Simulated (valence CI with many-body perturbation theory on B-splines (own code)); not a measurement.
# Energy levels of Fm LXVIII

Calculated by relativistic CI+MBPT: five valence electrons over a frozen Dirac-Fock core [Ar] 3d10, radial functions for each j: 11 s, 11 p, 10 d, 8 f, 5 g, 2 h, with the one-electron correlation potential Σ1, the two-electron term Σ2, the three-electron term Σ3, Breit, model QED; selected CI, second order for the rest, scaled by the run's own slope (own B-spline code, finite nucleus).

No measured spectrum was set against this ion. As an estimate, large intervals hold to a few tenths of a per cent, small ones and those within an open d or f shell to about a per cent. Among the levels kept, up to 2100 cm⁻¹ of a level comes from second order outside the variational space, and about a tenth of that is noise between levels of different J, which matters for small intervals.

Levels 91 to 135 of 166, with energies above the lowest level, (4s^2 4p1/2^2 4p3/2) J=3/2. "Leading %" is the weight of the configuration and term that name the level; weights of strongly mixed levels are sums over their largest components and can fall short, so below about 35 % the name and the second component can differ from the true leading terms, or belong to a minority configuration. In the jj column 3d3/2^4 stands for four electrons in 3d with j = 3/2.

```
No.  Configuration  Term     J  E (Ry)  Leading %       g   Second component                     Leading jj
 91       4s4p²4d²    ²G   7/2   93.70         17   0.953   16 % 4s4p²4d² ⁴H  4s 4p1/2^2 4d3/2 4d5/2 (80 %)
 92       4s4p²4d²    ²F   5/2   93.94         25   1.070   12 % 4s4p²4d² ⁴G  4s 4p1/2^2 4d3/2 4d5/2 (92 %)
 93       4s4p²4d²    ²P   3/2   94.11         12   1.052    7 % 4s4p²4d² ⁴F  4s 4p1/2^2 4d3/2 4d5/2 (75 %)
 94        4s4p³4f    ⁴F   7/2   94.60         25   1.135    13 % 4s4p³4f ⁶F  4s 4p1/2^2 4p3/2 4f5/2 (85 %)
 95       4s4p²4d²    ²P   1/2   94.64         34   1.255   21 % 4s4p²4d² ⁴D  4s 4p1/2^2 4d3/2 4d5/2 (97 %)
 96        4s4p³4f    ⁴F   5/2   94.65         27   1.042    17 % 4s4p³4f ⁶F  4s 4p1/2^2 4p3/2 4f5/2 (88 %)
 97        4s4p³4f    ⁴D   1/2   94.89         58  -0.035    26 % 4s4p³4f ⁶F  4s 4p1/2^2 4p3/2 4f5/2 (98 %)
 98        4s4p³4f    ⁴D   3/2   94.92         28   0.983    20 % 4s4p³4f ⁶F  4s 4p1/2^2 4p3/2 4f5/2 (77 %)
 99        4s4p³4f    ⁴G   9/2   95.44         20   1.197    15 % 4s4p³4f ⁶F  4s 4p1/2^2 4p3/2 4f5/2 (63 %)
100        4s4p³4f    ²F   5/2   96.08         33   0.930    12 % 4s4p³4f ⁴G  4s 4p1/2^2 4p3/2 4f5/2 (84 %)
101        4s4p³4f    ⁴F   3/2   96.59         34   0.778    28 % 4s4p³4f ²D  4s 4p1/2^2 4p3/2 4f5/2 (90 %)
102        4s4p³4f    ²G   7/2   96.67         27   1.014    15 % 4s4p³4f ²F  4s 4p1/2^2 4p3/2 4f5/2 (56 %)
103        4s4p³4f    ⁴G  11/2   96.75         51   1.271    25 % 4s4p³4f ⁶F  4s 4p1/2^2 4p3/2 4f7/2 (98 %)
104       4s²4p²4d    ²F   7/2   97.08         48   1.234   37 % 4s²4p²4d ⁴D      4s^2 4p3/2^2 4d5/2 (95 %)
105        4s4p³4f    ⁴F   9/2   97.12         37   1.227    20 % 4s4p³4f ²G  4s 4p1/2^2 4p3/2 4f7/2 (77 %)
106        4s4p³4f    ⁴D   7/2   97.17         20   1.156    17 % 4s4p³4f ⁴F  4s 4p1/2^2 4p3/2 4f7/2 (65 %)
107       4s²4p²4d    ⁴F   9/2   97.19         63   1.245   34 % 4s²4p²4d ²G      4s^2 4p3/2^2 4d5/2 (97 %)
108        4s4p³4f    ²F   5/2   97.51         32   1.068    18 % 4s4p³4f ⁴F  4s 4p1/2^2 4p3/2 4f7/2 (90 %)
109       4s²4p²4d    ²P   1/2   97.77         60   1.130   23 % 4s²4p²4d ²S      4s^2 4p3/2^2 4d5/2 (98 %)
110        4s4p³4f    ²D   3/2   98.12         44   0.837    22 % 4s4p³4f ⁴F  4s 4p1/2^2 4p3/2 4f7/2 (92 %)
111        4s4p³4f    ²F   7/2   98.57         34   1.100     9 % 4s4p³4f ²G  4s 4p1/2^2 4p3/2 4f7/2 (85 %)
112        4s4p³4f    ²G   9/2   98.64         35   1.120    19 % 4s4p³4f ⁴F  4s 4p1/2^2 4p3/2 4f7/2 (93 %)
113       4s²4p²4d    ²D   5/2   98.68         73   1.201   17 % 4s²4p²4d ⁴D      4s^2 4p3/2^2 4d5/2 (99 %)
114        4s4p³4f    ²D   5/2   99.02         31   1.194    13 % 4s4p³4f ²F  4s 4p1/2^2 4p3/2 4f7/2 (90 %)
115            4p⁵   ²P°   3/2   99.30         78   1.304    7 % 4s4p³4d ²P°         4p1/2^2 4p3/2^3 (78 %)
116      4s²4p4d4f    ⁴I   9/2   99.31         59   0.808  30 % 4s²4p4d4f ²H  4s^2 4p1/2 4d3/2 4f5/2 (99 %)
117       4s²4p²4d    ²P   3/2   99.50         44   1.203   25 % 4s²4p²4d ²D      4s^2 4p3/2^2 4d5/2 (97 %)
118       4s²4p²4d    ²D   5/2   99.92         50   1.188   21 % 4s²4p²4d ⁴P      4s^2 4p3/2^2 4d5/2 (95 %)
119      4s²4p4d4f    ⁴G   5/2  100.28         41   0.790  35 % 4s²4p4d4f ²F  4s^2 4p1/2 4d3/2 4f5/2 (96 %)
120      4s²4p4d4f    ⁴H   7/2  100.55         49   0.798  33 % 4s²4p4d4f ²G  4s^2 4p1/2 4d3/2 4f5/2 (98 %)
121      4s²4p4d4f    ²D   3/2  100.84         39   0.818  28 % 4s²4p4d4f ⁴F  4s^2 4p1/2 4d3/2 4f5/2 (98 %)
122       4s4p²4d²    ⁴F   9/2  101.12         30   1.256   11 % 4s4p²4d² ⁶D      4s 4p1/2^2 4d5/2^2 (88 %)
123        4s4p³4d   ⁶D°   1/2  101.30         47   2.184   20 % 4s4p³4d ⁴D°  4s 4p1/2 4p3/2^2 4d3/2 (98 %)
124        4s4p³4d   ⁶D°   3/2  101.33         35   1.296   23 % 4s4p³4d ⁴D°  4s 4p1/2 4p3/2^2 4d3/2 (88 %)
125        4s4p³4d   ⁴F°   5/2  101.49         36   1.217   26 % 4s4p³4d ⁶D°  4s 4p1/2 4p3/2^2 4d3/2 (97 %)
126       4s4p²4d²    ²D   5/2  101.64         22   1.326   12 % 4s4p²4d² ⁴P      4s 4p1/2^2 4d5/2^2 (92 %)
127      4s²4p4d4f    ²P   1/2  101.91         41   0.944  24 % 4s²4p4d4f ⁴D  4s^2 4p1/2 4d3/2 4f5/2 (98 %)
128      4s²4p4d4f    ²G   7/2  102.08         34   0.866  32 % 4s²4p4d4f ⁴H  4s^2 4p1/2 4d3/2 4f5/2 (86 %)
129        4s4p³4d   ⁴G°   7/2  102.15         36   1.176   21 % 4s4p³4d ⁴F°  4s 4p1/2 4p3/2^2 4d3/2 (97 %)
130       4s4p²4d²    ²D   3/2  102.37         25   1.050   15 % 4s4p²4d² ⁴F      4s 4p1/2^2 4d5/2^2 (94 %)
131       4s4p²4d²    ²F   7/2  102.42         22   1.068    9 % 4s4p²4d² ²G      4s 4p1/2^2 4d5/2^2 (85 %)
132      4s²4p4d4f    ²H   9/2  102.50         26   1.016  23 % 4s²4p4d4f ⁴H  4s^2 4p1/2 4d3/2 4f7/2 (97 %)
133      4s²4p4d4f    ⁴G   7/2  102.64         24   1.061  19 % 4s²4p4d4f ⁴F  4s^2 4p1/2 4d3/2 4f7/2 (91 %)
134      4s²4p4d4f    ²F   5/2  102.72         29   0.952  14 % 4s²4p4d4f ⁴F  4s^2 4p1/2 4d3/2 4f5/2 (54 %)
135       4s4p²4d²    ⁴P   1/2  102.85         41   1.955   20 % 4s4p²4d² ²S      4s 4p1/2^2 4d5/2^2 (96 %)
```

Where two levels of one J and parity lie close, their mixing, g and order are uncertain.

Time and hardware: the calculation behind this needed 5 min of wall time on one thread of Arm Neoverse V2. The host was shared, so the time is rough.
